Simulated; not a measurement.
Consider the cleavage of the Si–Si bond: `FC(F)[SiH2][SiH3]` + `OB(Cl)Cl` → `[SiH3]OB(Cl)Cl` + `FC(F)[SiH3]`.

Gas-phase electronic energies from the program, PBE0-D4/def2-TZVP geometries. CBS: MP2 limit from def2 TZ/QZ plus the TZ coupled-cluster correction, frozen cores. This one scheme is used for every species. DFT in def2-TZVPP. B3LYP here is the variant with VWN-RPA as its local correlation; programs differ in this. Each species was taken in one conformer, which may not be the lowest.

```
             level  ΔE (kJ/mol)  difference from CCSD(T)/CBS
            PBE-D4        -57.5                         27.1
         r2SCAN-D4        -75.1                          9.5
           PBE0-D4        -64.9                         19.7
          B3LYP-D4        -84.0                          0.6
           ωB97X-V        -80.5                          4.1
           ωB97M-V        -85.2                         -0.6
            B2PLYP        -88.1                         -3.5
     HF/def2-TZVPP       -108.3                        -23.7
    MP2/def2-TZVPP        -91.6                         -7.0
SCS-MP2/def2-TZVPP        -96.2                        -11.6
   CCSD/def2-TZVPP        -86.7                         -2.1
CCSD(T)/def2-TZVPP        -83.7                          0.9
     HF/def2-QZVPP       -110.8                        -26.2
      HF/CBS(def2)       -111.1                        -26.5
     MP2/CBS(def2)        -92.5                         -7.9
    CCSD/CBS(def2)        -87.6                         -3.0
       CCSD(T)/CBS        -84.6                            0
```

Largest T1 diagnostic among the species: 0.013.

From PBE to PBE0 (25 % exact exchange), in def2-TZVPP and without D4, ΔE moves by −7.5 kJ/mol. In def2-TZVPP, CCSD(T) changes the Hartree–Fock value by +24.6 kJ/mol (the triples alone add +3.0 kJ/mol) and MP2 changes it by +16.7 kJ/mol.

CCSD(T)/CBS has its own doubt, a few kJ/mol and more with outer-core shells, so smaller differences from it don't rank the levels.

Wall-clock times of runs on species here (5 to 11 atoms): PBE-D4/def2-TZVPP single point (4 runs), 1.7 to 2.6 s each; B3LYP-D4/def2-TZVPP single point (4 runs), 2.6 to 4.7 s each; B97M-V/def2-TZVPP single point (3 runs), 3.6 to 6.5 s each; wB97M-V/def2-TZVPP single point (4 runs), 5 to 12 s each; PBE0-D4/def2-TZVP relaxation (4 runs), 15 to 78 s each; PBE0-D4/def2-TZVP vibrational analysis (3 runs), 54 s to 1.7 min each. They ran on 2 to 4 threads of various AMD EPYC and Arm Neoverse processors. The hosts were shared, so the times are rough. The program was a development build.
